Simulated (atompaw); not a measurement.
## PBE PAW (atompaw) dataset for Th, scalar-relativistic all-electron reference.

atompaw 4.2.0.5 input, output lines left out:

```
Th 90
GGA-PBE scalarrelativistic loggrid 2001 logderivrange -5 5 251
7 7 6 5 0 0
7 0 1.5
7 1 0.5
6 2 2
5 3 0
0 0 0
c
c
c
c
c
v
v
c
c
c
c
v
v
c
c
c
v
c
v
3
3.00 2.35 2.10 2.50
n
n
y
0.55
n
y
4.2
n
custom polynom vanderbiltortho besselshape
4 -0.5 troulliermartins
2.75
2.25
2.70
3.00
3.00
3.00
3.00
2.00
```

All-electron outer shells of the reference configuration (PBE, scalar-relativistic, ld1.x):

```tsv
shell	level (eV)	outermost node (bohr)	outermost maximum (bohr)
5p	-191.25	0.42	0.73
5d	-91.58	0.44	0.83
6s	-46.57	0.81	1.42
6p	-24.00	0.93	1.67
7s	-4.83	1.82	3.49
5f	-4.47	0.46	1.15
6d	-3.62	1.12	2.40
7p	-1.57	2.27	4.83
```

(1) Estimate the cutoffs (Ry, on a coarse ladder) from which the occupation-weighted sum of valence levels, in a spherical-Bessel basis at the reference potential, stays within 10 and 1 mRy of its value at 400 Ry.

(2) Does the potential have ghost states?

(3) Is the overlap operator S = 1 + Σ q|β⟩⟨β| positive definite (Bessel basis up to 400 Ry)?

Results:

(1) 10 Ry and 18 Ry.

(2) Ghost state, extra bound levels that the all-electron valence spectrum of the same l lacks: s at -143.2 eV. A true bound ghost makes a file unfit for plane-wave use. The logarithmic derivative shows an extra or strongly shifted pseudo pole above the reference energy (p near 1.36 Ry).

(3) Yes: its lowest eigenvalue is 0.19 (s channel).

Cost: the atompaw run behind this took 14 s of wall time on one thread (processor not recorded).
